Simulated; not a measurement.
AlBH₄SSi, SMILES `[BH2][Al]1[SiH2][S]1`. The species carries charge 0 and has multiplicity 1.

```xyz
8

B    -0.980   -1.628   -1.473
Al   -0.215   -0.222   -0.115
Si    1.081    1.379    0.990
S    -0.805    0.646    1.806
H    -1.689   -1.298   -2.378
H    -0.693   -2.787   -1.397
H     2.244    1.073    1.864
H     1.057    2.837    0.702
```

Problem. List the harmonic frequencies (cm⁻¹, unscaled) at PBE0-D4/def2-TZVP. (An estimate is asked.)

Solution. Computed: 94, 114, 193, 357, 385, 432, 491, 540, 598, 643, 671, 840, 947, 1135, 2206, 2219, 2583, 2674.

Problem. Is this a minimum?

Solution. Yes, all 18 modes are real.

Problem. Give the ideal-gas thermochemistry at 298.15 K and 1 bar (rigid rotor, harmonic oscillator; point group Cs, symmetry number 1).

Solution. Zero-point energy 102.4 kJ/mol; H(298) − E = 122.7 kJ/mol; entropy 341.3 J/(mol·K), of which translation 166.5, rotation 112.9, vibration 61.8; G(298) − E = 21.0 kJ/mol. Modes under 100 cm⁻¹ are hindered rotations or soft bends, so the harmonic entropy is rough.

Wall-clock times of runs on this molecule (8 atoms): PBE0-D4/def2-TZVP relaxation, 33 s; PBE0-D4/def2-TZVP vibrational analysis, 2 min. They ran on 2 threads of Arm Neoverse V2. The hosts were shared, so the times are rough. The program was a development build.
